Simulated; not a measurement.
Consider the ligand exchange at a Ge–O bond: `N[CH2][GeH2][OH]` + NH₃ → `N[CH2][GeH2][NH2]` + H₂O.

Calculated with an electronic-structure code (gas phase, PBE0-D4/def2-TZVP geometries, no zero-point term in ΔE). CBS: MP2 limit from def2 TZ/QZ plus the TZ coupled-cluster correction, frozen cores. This one scheme is used for every species. DFT in def2-TZVPP. B3LYP here is the variant with VWN-RPA as its local correlation; programs differ in this. For Ge outer-core shells are correlated without core-valence functions, which leaves a few kJ/mol of doubt a bond. Scalar relativity is left out up to krypton. One conformer a species, not always the lowest.

`N[CH2][GeH2][OH]`:

Cartesian coordinates in Å:
```
N 0.519 -1.459 1.035
C -0.120 -0.157 0.892
Ge 0.195 0.506 -0.918
O -0.979 1.839 -1.126
H 0.473 -1.785 1.992
H 0.057 -2.154 0.463
H 0.354 0.551 1.577
H -1.199 -0.131 1.097
H -0.093 -0.603 -1.959
H 1.625 1.044 -1.126
H -0.833 2.348 -1.925
```

NH₃:

Z-matrix (Å, degrees):
```
N
H 1 1.013
H 1 1.013 2 107.1
H 1 1.013 2 107.1 3 -114.5
```

`N[CH2][GeH2][NH2]`:

Z-matrix (Å, degrees):
```
C
Ge 1 1.972
N 1 1.455 2 109.2
H 1 1.101 2 109.1 3 -126.9
H 1 1.094 2 107.0 3 117.9
N 2 1.845 1 114.6 3 170.4
H 2 1.537 1 110.2 3 -69.3
H 2 1.543 1 107.9 3 51.7
H 3 1.012 1 111.5 2 176.3
H 3 1.012 1 111.0 2 -64.4
H 6 1.011 2 114.8 1 -57.8
H 6 1.010 2 114.3 1 68.6
```

H₂O:

Cartesian coordinates in Å:
```
O 0.246 0.187 0.237
H 0.051 -0.753 0.220
H -0.297 0.566 -0.457
```

```
             level  ΔE (kcal/mol)  difference from CCSD(T)/CBS
            PBE-D4            6.6                          0.6
         r2SCAN-D4            7.4                          1.4
           PBE0-D4            6.3                          0.3
          B3LYP-D4            7.3                          1.3
           ωB97X-V            7.2                          1.2
           ωB97M-V            6.9                          0.9
            B2PLYP            7.4                          1.4
               PBE            7.0                          1.0
            r2SCAN            7.5                          1.5
              PBE0            6.7                          0.7
             B3LYP            7.9                          1.9
     HF/def2-TZVPP            8.4                          2.4
    MP2/def2-TZVPP            6.2                          0.2
SCS-MP2/def2-TZVPP            6.9                          0.9
   CCSD/def2-TZVPP            6.6                          0.6
CCSD(T)/def2-TZVPP            6.4                          0.4
     HF/def2-QZVPP            8.4                          2.4
    MP2/def2-QZVPP            6.0                          0.0
SCS-MP2/def2-QZVPP            6.7                          0.7
      HF/CBS(def2)            8.4                          2.4
     MP2/CBS(def2)            5.8                         -0.2
    CCSD/CBS(def2)            6.2                          0.2
       CCSD(T)/CBS            6.0                            0
```

Largest T1 diagnostic among the species: 0.011.

In def2-TZVPP, CCSD(T) changes the Hartree–Fock value by −2.0 kcal/mol (the triples alone add −0.2 kcal/mol) and MP2 changes it by −2.2 kcal/mol.

CCSD(T)/CBS has its own doubt, a few kJ/mol and more with outer-core shells, so smaller differences from it don't rank the levels.

Wall-clock times of runs on species here (3 to 12 atoms): B97M-V/def2-TZVPP single point (3 runs), 0.55 to 10 s each; PBE-D4/def2-TZVPP single point (4 runs), 0.25 to 2.6 s each; r2SCAN-D4/def2-TZVPP single point (4 runs), 0.45 to 5.5 s each; wB97M-V/def2-TZVPP single point (4 runs), 0.55 to 13 s each; PBE0-D4/def2-TZVP relaxation (4 runs), 0.8 s to 1.8 min each; CCSD(T)/def2-TZVPP single point (4 runs), 0.3 s to 3.8 min each. They ran on 2 to 4 threads of AMD EPYC 7R13 or Arm Neoverse V1 (where recorded). Some hosts were shared with other jobs. The program was a development build.
